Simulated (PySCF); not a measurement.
H₃P₂, doublet, at a GFN2-xTB geometry.

PySCF was given this input:
```python
from pyscf import gto, scf, mp

mol = gto.Mole()
mol.atom = '''
    P     0.91132207   -0.43419083    0.44848535
    P    -0.83945394    0.33421071   -0.48019854
    H     1.71456172    0.57131463   -0.10152077
    H    -1.06154102    1.41633629    0.37351990
    H    -1.73104269   -0.48794896    0.20369883
'''
mol.basis = 'sto-3g'
mol.spin = 1
mol.verbose = 4
mol.build()

mf = scf.UHF(mol)
mf.kernel()

pt = mp.MP2(mf, frozen=10)
pt.kernel()
print('E(MP2) = %.10f' % pt.e_tot)
```

**Question.** What is the computed SCF-reference dipole moment (PySCF with MP2/STO-3G)?

**Answer.** 0.51 D

**Question.** Predict the MP2 correlation energy from MP2/STO-3G.

**Answer.** -0.0582 Eh

**Question.** What is the computed SCF-reference HOMO energy (MP2/STO-3G)?

**Answer.** -6.27 eV

**Question.** What number of basis functions does MP2/STO-3G give?

**Answer.** 21

**Question.** What is the computed total energy (MP2/STO-3G)?

**Answer.** -675.5958 Eh

**Question.** Estimate the nuclear repulsion energy that MP2/STO-3G returns for this input.

**Answer.** 82.6460 Eh

These values belong to the state on which the SCF converged, which isn't shown to be the lowest.
